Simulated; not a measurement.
Results of a calculation; reference values are marked as such.
Dispersion coefficients C6 (hartree bohr^6) between ground-configuration atoms and ions, from the Casimir-Polder integral (3/pi) of alpha_A(iw) alpha_B(iw). Code: a radial shooting solver on a logarithmic mesh with Libxc functionals. Model: non-relativistic Kohn-Sham, LDA (Slater exchange, VWN5 correlation), spin-polarised, spherical densities, point nucleus. Response by self-consistent Sternheimer equations with the Hartree and adiabatic LDA kernel. For heavy and open-shell atoms this level of theory can miss by tens of per cent.

C6       Hg    Tl+   Pb2+   Bi3+   At5+   Rn6+   Fr7+   Ra8+
Hg    553.7
Tl+   354.8  233.7
Pb2+  258.1  172.9  129.3
Bi3+  200.0  135.6  102.1  81.17
At5+  133.2  91.87  69.99  56.07  39.20
Rn6+  112.5  78.03  59.69  47.98  33.70  29.02
Fr7+  96.39  67.25  51.63  41.61  29.35  25.31  22.11
Ra8+  83.65  58.64  45.17  36.49  25.83  22.31  19.51  17.24

Static polarisabilities (bohr^3): Hg ([Hg]) 55.26, Tl+ ([Hg]) 29.36, Pb2+ ([Hg]) 19.25, Bi3+ ([Hg]) 13.90, At5+ ([Hg]) 8.419, Rn6+ ([Hg]) 6.863, Fr7+ ([Hg]) 5.711, Ra8+ ([Hg]) 4.831. The combination rule 2 Ca Cb / ((alpha_b/alpha_a) Ca + (alpha_a/alpha_b) Cb) gives 102.0 for Bi3+-Pb2+, against 102.1 from the integral.

Run times: 8 timed runs behind this took 1.8 to 5.5 s of wall time each (median 1.9 s), on one thread (processor not recorded).
